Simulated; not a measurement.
Someone proposes this structure and relaxes it. Sn(OH)3 (intended: SMILES [OH][Sn]([OH])[OH]), torsions set: O2-Sn1-O4-H5 = 180 deg, O2-Sn1-O6-H7 = -60 deg.

```xyz
7

Sn     0.2709     0.5160     0.3221
O      1.5488    -0.1771    -1.1931
H      2.1237    -0.9049    -0.9544
O     -0.1795    -1.1489     1.5144
H     -0.7633    -0.9665     2.2529
O     -1.5293     1.0044    -0.6324
H     -1.4710     1.6772    -1.3096
```
Charge 0, spin multiplicity 2.

Task: What does the optimisation end at, by B3LYP (VWN5)-D3(BJ)/def2-TZVP with def2 ECPs, unrestricted?

Result: After 11 energy evaluations the energy has fallen by 6.84 kcal/mol and the intended bonds are there. The end point (C3): minimum. The set torsions now read -145, -33°.

Final geometry:
```xyz
7

Sn     0.3339     0.5576     0.3573
O      1.4017    -0.1473    -1.1710
H      1.9840    -0.8742    -0.9153
O     -0.0295    -1.0177     1.5231
H     -0.8976    -0.9779     1.9445
O     -1.4312     1.0663    -0.4163
H     -1.3611     1.3934    -1.3224
```

At the end point <S²> = 0.76. Spin–orbit coupling is left out, which matters for heavy atoms. Bonds are judged by distance (1.2 times the sum of covalent radii, 1.32 for bridging hydrogen, 1.5 where pieces are held stiffly; atoms across a flat four-ring of two O, N, S or halogen bridges, and doubly bridged s-block atoms, are not joined).
